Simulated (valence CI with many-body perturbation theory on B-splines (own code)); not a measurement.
**Level structure of Ra46+**

Computed by relativistic CI+MBPT: six valence electrons over a frozen Dirac-Fock core [Kr], radial functions for each j: 7 s, 7 p, 8 d, 6 f, 4 g, 1 h, with the one-electron correlation potential Σ1 (screened to all orders), the two-electron term Σ2, the three-electron term Σ3, Breit, model QED; selected single and double excitations, second order for the rest, scaled by the run's own slope (own B-spline code, finite nucleus).

The last digits are not significant, and no measured levels were compared; by estimate large intervals hold to a few tenths of a per cent, small ones and those within an open d or f shell to about a per cent. Among the levels kept, up to 690 cm⁻¹ of a level comes from second order outside the variational space, and about a tenth of that is noise between levels of different J, which matters for small intervals. The list stops below the first excitations out of the core. Only levels of the ground parity were solved; by the run's estimate the other parity begins above the list, which can be wrong where configurations are misplaced.

Levels 1 to 33 of 33, with energies above the lowest level, (4d3/2^4 4d5/2^2) J=4. "Leading %" is the weight of the configuration and term that name the level; weights of strongly mixed levels are sums over their largest components and can fall short, so below about 35 % the name and the second component can differ from the true leading terms, or belong to a minority configuration. In the jj column 3d3/2^4 stands for four electrons in 3d with j = 3/2. Lifetimes count E1, E2, E3, M1 and M2 decay at the calculated energies, and are blank where another channel may lead or the interval is too uncertain; long ones can be off by a factor of two.

```
No.  Configuration  Term  J  E (cm⁻¹)  Leading %              Leading jj      g  Lifetime
  1            4d6    3F  4         0         41  4d3/2^4 4d5/2^2 (98 %)  1.231          
  2            4d6    3P  2     29393         37  4d3/2^4 4d5/2^2 (98 %)  1.249     150 s
  3            4d6    3P  0    103770         56  4d3/2^4 4d5/2^2 (95 %)           387 ms
  4            4d6    5D  3    329010         58  4d3/2^3 4d5/2^3 (98 %)  1.333   1.10 μs
  5            4d6    5D  4    334120         46  4d3/2^3 4d5/2^3 (98 %)  1.186   1.23 μs
  6            4d6    5D  1    348150         44  4d3/2^3 4d5/2^3 (98 %)  1.248    962 ns
  7            4d6    3G  5    367680         61  4d3/2^3 4d5/2^3 (99 %)  1.130   5.48 μs
  8            4d6    3H  6    370450         64  4d3/2^3 4d5/2^3 (99 %)  1.102   16.5 ms
  9            4d6    3F  2    392650         47  4d3/2^3 4d5/2^3 (98 %)  0.995   1.87 μs
 10            4d6    3D  3    399580         32  4d3/2^3 4d5/2^3 (98 %)  1.065   2.93 μs
 11            4d6    3P  0    429920         60  4d3/2^3 4d5/2^3 (94 %)          99.5 μs
 12            4d6    3P  1    451230         70  4d3/2^3 4d5/2^3 (98 %)  1.251   2.50 μs
 13            4d6    1G  4    455070         46  4d3/2^3 4d5/2^3 (98 %)  1.052   54.9 μs
 14            4d6    3D  2    456530         28  4d3/2^3 4d5/2^3 (95 %)  1.122   11.7 μs
 15            4d6    3F  3    460100         57  4d3/2^3 4d5/2^3 (99 %)  1.060   4.48 μs
 16            4d6    5D  2    681610         65  4d3/2^2 4d5/2^4 (98 %)  1.432    520 ns
 17            4d6    5D  0    692840         65  4d3/2^2 4d5/2^4 (98 %)           466 ns
 18            4d6    3H  4    707780         42  4d3/2^2 4d5/2^4 (99 %)  1.105    654 ns
 19            4d6    5D  3    716770         34  4d3/2^2 4d5/2^4 (97 %)  1.203    696 ns
 20            4d6    3H  5    726290         61  4d3/2^2 4d5/2^4 (99 %)  1.091   1.13 μs
 21            4d6    1I  6    741980         64  4d3/2^2 4d5/2^4 (99 %)  1.052   1.90 μs
 22            4d6    3F  3    750000         43  4d3/2^2 4d5/2^4 (99 %)  0.984   1.01 μs
 23            4d6    3D  1    754000         51  4d3/2^2 4d5/2^4 (97 %)  0.983    823 ns
 24            4d6    1G  4    767740         49  4d3/2^2 4d5/2^4 (98 %)  1.043   1.34 μs
 25            4d6    3F  2    770610         35  4d3/2^2 4d5/2^4 (98 %)  1.050   1.18 μs
 26            4d6    3F  2    816710         64  4d3/2^2 4d5/2^4 (98 %)  0.900    751 ns
 27            4d6    3F  4    835130         61  4d3/2^2 4d5/2^4 (98 %)  1.157   1.21 μs
 28            4d6    1D  2    898860         75  4d3/2^2 4d5/2^4 (97 %)  1.029   1.35 μs
 29            4d6    1S  0    968160         78  4d3/2^2 4d5/2^4 (96 %)           979 ns
 30            4d6    3P  1   1063100         59    4d3/2 4d5/2^5 (99 %)  1.495    321 ns
 31            4d6    1G  4   1114600         35    4d3/2 4d5/2^5 (98 %)  1.033    475 ns
 32            4d6    3P  2   1134000         29    4d3/2 4d5/2^5 (98 %)  1.173    494 ns
 33            4d6    3F  3   1142300         37    4d3/2 4d5/2^5 (98 %)  1.066    523 ns
```

The ionisation energy to 4d5 2D_5/2 of the next ion comes out as 2478.7 eV (NIST: 2477 ± 4 eV (theoretical)). All 33 levels together are meant to be complete up to 1376700 cm⁻¹.

The calculation behind this needed 20 min of wall time on one thread of Intel Xeon at 2.3 GHz. The host was shared, so the time is rough.
